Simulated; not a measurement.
All-electron atom: Lr II in [Rn] 5f14 7s2. All-electron calculation, Dirac Kohn-Sham, PBE, spin-unpolarised, spherical densities, point nucleus. Program: a radial shooting solver on a logarithmic mesh with Libxc functionals.

Unscreened Slater integrals over Kohn-Sham orbitals (hartree). Large and small components are both included.

| integral | value |
|---|---|
| F0(7s1/2,7s1/2) | 0.28362 |
| F0(7s1/2,5f7/2) | 0.36003 |
| G3(7s1/2,5f7/2) | 0.018452 |
| F0(7s1/2,5f5/2) | 0.36098 |
| G3(7s1/2,5f5/2) | 0.017177 |
| F0(7s1/2,6p3/2) | 0.34460 |
| G1(7s1/2,6p3/2) | 0.048412 |
| F0(5f7/2,5f7/2) | 0.90481 |
| F2(5f7/2,5f7/2) | 0.44599 |
| F4(5f7/2,5f7/2) | 0.29093 |
| F6(5f7/2,5f7/2) | 0.21364 |
| F0(5f7/2,5f5/2) | 0.91978 |
| F2(5f7/2,5f5/2) | 0.45394 |
| F4(5f7/2,5f5/2) | 0.29639 |
| G2(5f7/2,5f5/2) | 0.45302 |
| G4(5f7/2,5f5/2) | 0.29591 |
| G6(5f7/2,5f5/2) | 0.21743 |
| F0(5f7/2,6p3/2) | 0.66130 |
| F2(5f7/2,6p3/2) | 0.27109 |
| G2(5f7/2,6p3/2) | 0.16038 |
| G4(5f7/2,6p3/2) | 0.11985 |
| F0(5f5/2,5f5/2) | 0.93544 |
| F2(5f5/2,5f5/2) | 0.46273 |
| F4(5f5/2,5f5/2) | 0.30254 |
| F0(5f5/2,6p3/2) | 0.66659 |
| F2(5f5/2,6p3/2) | 0.26727 |
| G2(5f5/2,6p3/2) | 0.15103 |
| G4(5f5/2,6p3/2) | 0.11397 |
| F0(6p3/2,6p3/2) | 0.56911 |
| F2(6p3/2,6p3/2) | 0.30987 |

Time and hardware: the calculation behind this took 0.24 s of wall time on one thread (processor not recorded).
